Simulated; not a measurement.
Reaction (formal exchange of groups at the Se–C bond): `NC([SiH3])[SeH]` + `[CH3][GeH3]` → `[CH3][GeH2][SeH]` + `NC[SiH3]`

Computed with an electronic-structure code on PBE0-D4/def2-TZVP structures; ΔE is electronic, products minus reactants. CBS: MP2 limit from def2 TZ/QZ plus the TZ coupled-cluster correction, frozen cores. DFT in def2-TZVPP. For Ge, Se outer-core shells are correlated without core-valence functions, which leaves a few kJ/mol of doubt a bond. Scalar relativity is left out up to krypton. One conformer a species, not always the lowest.

Question: Is it downhill or uphill in electronic energy at CCSD(T)/CBS, and by how much? (Best estimate.)

Answer: Computed: Downhill: ΔE = -1.08 eV.

Question: What do these levels give: PBE-D4, r2SCAN-D4, PBE, HF/def2-TZVPP, MP2/def2-TZVPP, SCS-MP2/def2-TZVPP, CCSD(T)/def2-TZVPP, HF/def2-QZVPP, SCS-MP2/def2-QZVPP, HF/CBS(def2), MP2/CBS(def2), CCSD/CBS(def2)? (Estimate.)

Answer: Computed: PBE-D4 -1.04, r2SCAN-D4 -1.09, PBE -1.07, HF/def2-TZVPP -1.27, MP2/def2-TZVPP -1.08, SCS-MP2/def2-TZVPP -1.08, CCSD(T)/def2-TZVPP -1.06, HF/def2-QZVPP -1.27, SCS-MP2/def2-QZVPP -1.08, HF/CBS(def2) -1.26, MP2/CBS(def2) -1.09, CCSD/CBS(def2) -1.12 eV.

Largest T1 diagnostic among the species: 0.010.

In def2-TZVPP, CCSD(T) changes the Hartree–Fock value by +0.21 eV (the triples alone add +0.04 eV) and MP2 changes it by +0.19 eV. From PBE to PBE0 (25 % exact exchange), in def2-TZVPP and without D4, ΔE moves by −0.06 eV. The D4 term adds +0.06 eV with B3LYP and +0.03 eV with PBE0; it sums over pairs of atoms, weighted by their polarisabilities, and B3LYP, whose exchange is more repulsive, gets the larger term.

B3LYP here is the variant with VWN-RPA as its local correlation; programs differ in this.

Wall times of runs on species here (8 to 11 atoms): PBE-D4/def2-TZVPP single point (4 runs), 1.2 to 3 s each; PBE0-D4/def2-TZVPP single point (4 runs), 1.6 to 3.6 s each; r2SCAN-D4/def2-TZVPP single point (4 runs), 2.1 to 6 s each; MP2/def2-QZVPP single point (4 runs), 12 to 25 s each; CCSD(T)/def2-TZVPP single point (4 runs), 32 s to 3 min each; PBE0-D4/def2-TZVP vibrational analysis (3 runs), 64 to 84 s each. They ran on 2 to 4 threads of Arm Neoverse V1 or Arm Neoverse V2 (where recorded). Some hosts were shared, so the times are rough. The program was a development build.
